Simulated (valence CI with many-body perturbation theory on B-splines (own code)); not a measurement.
# Questions on Lr62+

Computed by relativistic CI+MBPT: five valence electrons over a frozen Dirac-Fock core [Kr], a basis of 7 s, 7 p, 8 d, 6 f, 4 g, 1 h functions for each j, with the one-electron correlation potential Σ1 (screened to all orders), the two-electron term Σ2, the three-electron term Σ3, Breit, model QED; selected single and double excitations, second order for the rest, scaled by the run's own slope (own B-spline code, finite nucleus).

No measured spectrum was set against this ion. As an estimate, large intervals hold to a few tenths of a per cent, small ones and those within an open d or f shell to about a per cent. Among the levels kept, up to 340 cm⁻¹ of a level comes from second order outside the variational space, and about a tenth of that is noise between levels of different J, which matters for small intervals. The list stops below the first excitations out of the core. Only levels of the ground parity were solved; by the run's estimate the other parity begins above the list, which can be wrong where configurations are misplaced.

Levels are named by their leading jj configuration (3d3/2^4 stands for four electrons in 3d with j = 3/2), which in mixed levels can hold well under half, so a name can repeat and another be missing.

Rates and lifetimes use the calculated energies. Strong lines usually hold to 10 to 20 %, long lifetimes can be off by a factor of two.

(1) What is the ground level?

(2) What is the ionisation energy?

(3) How well does LS coupling describe the low levels?

## Answers

(1) (4d3/2^4 4d5/2) J=5/2, composition 28 % 4d5 2D + 22 % 4d5 4P + 21 % 4d5 2F, g = 1.221.

(2) 4167.2 eV; NIST lists 4165 ± 15 eV (theoretical).

(3) Among the lowest 20 levels the leading LS term, summed over configurations, holds 50 % on average. For single configurations the figures are 50 % in LS and 99 % in jj coupling. Terms mix most in the J = 5/2 level at 0 cm⁻¹, where the leading one holds 28 %.

Time and hardware: the run behind this took 2.6 min of wall time on one thread of Arm Neoverse N1. The host was shared with other jobs, which can slow a run.
